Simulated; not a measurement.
`O[SiH2][NH][ZnH]` + `[OH][AlH][OH]` → `O[SiH2][Al]([OH])[OH]` + `[NH2][ZnH]`  (formal exchange of groups at the Si–N bond)

Calculated with an electronic-structure code (gas phase, PBE0-D4/def2-TZVP geometries, no zero-point term in ΔE). CCSD(T)/CBS adds triple-zeta CCSD(T) − MP2 to the extrapolated MP2 energy (def2 sets, frozen cores). This one scheme is used for every species. Functionals use def2-TZVPP. Scalar relativity is left out up to krypton. Each species was taken in one conformer, which may not be the lowest.

`O[SiH2][NH][ZnH]`:

```xyz
9

O    -0.468   -1.174    0.549
Si    0.751   -0.040    0.711
N     0.239    1.071   -0.450
Zn   -1.245    0.445   -1.356
H    -0.250   -2.098    0.673
H     0.809    0.489    2.103
H     2.044   -0.743    0.453
H     0.570    2.020   -0.493
H    -2.450    0.031   -2.192
```

`[OH][AlH][OH]`:

```xyz
6

O     1.426    0.332    0.368
Al    0.110   -0.448   -0.355
O    -1.505   -0.008   -0.111
H     1.387    1.074    0.967
H     0.406   -1.652   -1.311
H    -1.824    0.702    0.442
```

`O[SiH2][Al]([OH])[OH]`:

Z-matrix (Å, degrees):
```
Si
Al 1 2.441
O 1 1.660 2 107.5
H 1 1.491 2 112.5 3 -120.2
H 1 1.491 2 112.5 3 120.2
O 2 1.700 1 110.3 3 0.1
O 2 1.691 1 124.6 3 -179.9
H 3 0.959 1 115.5 2 -0.1
H 6 0.955 2 128.5 1 180.0
H 7 0.955 2 127.8 1 180.0
```

`[NH2][ZnH]`:

```xyz
5

N     0.482    0.374    0.570
Zn   -0.668   -0.538   -0.500
H     0.395    1.375    0.666
H     1.462    0.133    0.577
H    -1.672   -1.343   -1.314
```

CCSD(T)/CBS gives +97.2 kJ/mol.

Task: Another level gave +68.5 kJ/mol. Which?
A. ωB97X-V/def2-TZVPP
B. PBE0/def2-TZVPP
C. MP2/def2-TZVPP
D. PBE/def2-TZVPP

Result: D. PBE 68.5, PBE0 80.1, MP2/def2-TZVPP 105.3, ωB97X-V 93.3 kJ/mol.

Largest T1 diagnostic among the species: 0.016.

The D4 term adds +3.9 kJ/mol with B3LYP and +1.7 kJ/mol with PBE0; it sums over pairs of atoms, weighted by their polarisabilities, and B3LYP, whose exchange is more repulsive, gets the larger term. In def2-TZVPP, CCSD(T) changes the Hartree–Fock value by −14.5 kJ/mol (the triples alone add −1.4 kJ/mol) and MP2 by −7.8 kJ/mol. From PBE to PBE0 (25 % exact exchange), in def2-TZVPP and without D4, ΔE moves by +11.6 kJ/mol.

B3LYP here is the variant with VWN-RPA as its local correlation; programs differ in this.

Wall times of runs on species here (5 to 10 atoms): PBE0-D4/def2-TZVPP single point (4 runs), 0.45 to 3.2 s each on 2 to 4 threads; wB97X-V/def2-TZVPP single point (4 runs), 1.1 to 8.5 s each on 2 to 4 threads; PBE0-D4/def2-TZVP vibrational analysis (2 runs), 11 to 24 s each on 2 to 4 threads; PBE0-D4/def2-TZVP relaxation (4 runs), 2.6 to 79 s each on 2 to 4 threads; CCSD(T)/def2-TZVPP single point (2 runs), 2.7 s to 1.9 min each on 4 threads. They ran on various Arm Neoverse and Intel Xeon processors (where recorded). Some hosts were shared with other jobs. The program was a development build.
